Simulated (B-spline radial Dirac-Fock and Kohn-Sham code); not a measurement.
## The L2-M23M23 Auger spectrum of Md⁺

System: Md⁺ in the configuration [Rn] 5f13 7s1.

The run's input, task.json:

```json
{"items": [{
  "Z": 101,
  "q": 1,
  "cfg": [[1, 0, 2], [2, 0, 2], [2, 1, 6], [3, 0, 2], [3, 1, 6], [3, 2, 10], [4, 0, 2], [4, 1, 6], [4, 2, 10], [4, 3, 14], [5, 0, 2], [5, 1, 6], [5, 2, 10], [5, 3, 13], [6, 0, 2], [6, 1, 6], [7, 0, 1]],
  "A": 258,
  "rrms": 5.8921,
  "do": ["binding", "quiet", "double"]
}]}
```

Run with: `python xray_run.py task.json out`

These are calculated numbers from a radial atomic solver; the model is multi-electron Dirac-Fock with separately optimised hole states, Breit and Lamb-shift corrections added in first order. The two-hole levels come from diagonalising the Coulomb interaction among the jj configurations; intensities are independent-particle Coulomb rates. Kinetic energies are from the vacuum level. Correlation energy is missing from these numbers. Open outer shells are spectators and are not coupled to the holes.

| kinetic energy (eV) | J | leading jj holes (weight) | leading LS term (weight) |
| --- | --- | --- | --- |
| 13287.9 | 0 | M2M2 (1.00) | ³P0 (0.66) |
| 14752.2 | 2 | M2M3 (1.00) | ¹D2 (0.67) |
| 14765.7 | 1 | M2M3 (1.00) | ³P1 (1.00) |
| 16186.5 | 0 | M3M3 (1.00) | ¹S0 (0.66) |
| 16214.1 | 2 | M3M3 (1.00) | ³P2 (0.67) |

The intensity is shared as follows: 14752.2 eV 46.7 %, 13287.9 eV 30.7 %, 14765.7 eV 21.7 %, 16186.5 eV 0.5 %, 16214.1 eV 0.4 %.

The strongest line, by its leading LS label ¹D2, lies at 14752.2 eV. The mean weight of the leading component is 1.00 in jj and 0.73 in LS coupling, so jj labels describe these levels better.
